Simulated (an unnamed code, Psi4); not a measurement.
Interaction energy of CH6Si ··· CO (SMILES C[SiH3] and [C-]#[O+]). Monomers: optimised at B3LYP-D3(BJ) (def2-TZVP), held rigid. Orientation: a higher rigid-body minimum at GFN2-xTB. R is the distance of the centres of mass, along which the second monomer moves.

Geometry at R = 4.34 Å (first 8 atoms: monomer A):
```
10

Si    -0.8816     0.1042    -0.0221
C      0.9810    -0.1160     0.0246
H     -1.4881    -0.7908    -1.0378
H     -1.2337     1.5039    -0.3649
H     -1.4788    -0.2165     1.2974
H      1.2448    -1.1447     0.2765
H      1.4317     0.5408     0.7708
H      1.4248     0.1190    -0.9445
C      2.9586     0.9290     2.2409
O      3.6102     0.0352     2.4458
```

PBE/def2-TZVP, counterpoise-corrected (Psi4); PBE-D3(BJ)/def2-TZVP, counterpoise-corrected (Psi4); wB97X-D/def2-TZVP, counterpoise-corrected (Psi4); CCSD(T)/aug-cc-pVDZ = CCSD(T) on RHF/aug-cc-pVDZ, frozen core, counterpoise-corrected in the unnamed code.

Interaction energies in kJ/mol; the last columns give the difference from CCSD(T):

```tsv
R / Å	PBE/def2-TZVP	PBE-D3(BJ)/def2-TZVP	wB97X-D/def2-TZVP	CCSD(T)/aug-cc-pVDZ	PBE/def2-TZVP − CCSD(T)/aug-cc-pVDZ	PBE-D3(BJ)/def2-TZVP − CCSD(T)/aug-cc-pVDZ	wB97X-D/def2-TZVP − CCSD(T)/aug-cc-pVDZ
3.92	33.57	28.56	40.41	47.61	-14.04	-19.05	-7.20
4.18	13.57	9.34	15.72	19.74	-6.17	-10.40	-4.02
4.34	7.15	3.38	7.85	10.57	-3.42	-7.19	-2.72
4.57	2.20	-0.94	1.97	3.35	-1.15	-4.29	-1.38
4.73	0.50	-2.25	0.06	0.83	-0.33	-3.07	-0.76
5.07	-0.86	-2.87	-1.28	-1.19	0.33	-1.68	-0.09
5.37	-0.99	-2.47	-1.28	-1.37	0.38	-1.10	0.09
5.84	-0.70	-1.59	-0.92	-0.99	0.29	-0.60	0.06
6.52	-0.28	-0.70	-0.46	-0.48	0.20	-0.22	0.02
7.56	-0.05	-0.20	-0.14	-0.16	0.11	-0.04	0.02
8.84	-0.01	-0.06	-0.05	-0.05	0.04	-0.01	0.01
```

PBE/def2-TZVP is furthest from CCSD(T)/aug-cc-pVDZ at 3.92 (-14.04 kJ/mol, below); its mean absolute difference over the points is 2.41 kJ/mol.

PBE-D3(BJ)/def2-TZVP is furthest from CCSD(T)/aug-cc-pVDZ at 3.92 (-19.05 kJ/mol, below); its mean absolute difference over the points is 4.33 kJ/mol.

wB97X-D/def2-TZVP is furthest from CCSD(T)/aug-cc-pVDZ at 3.92 (-7.20 kJ/mol, below); its mean absolute difference over the points is 1.49 kJ/mol.
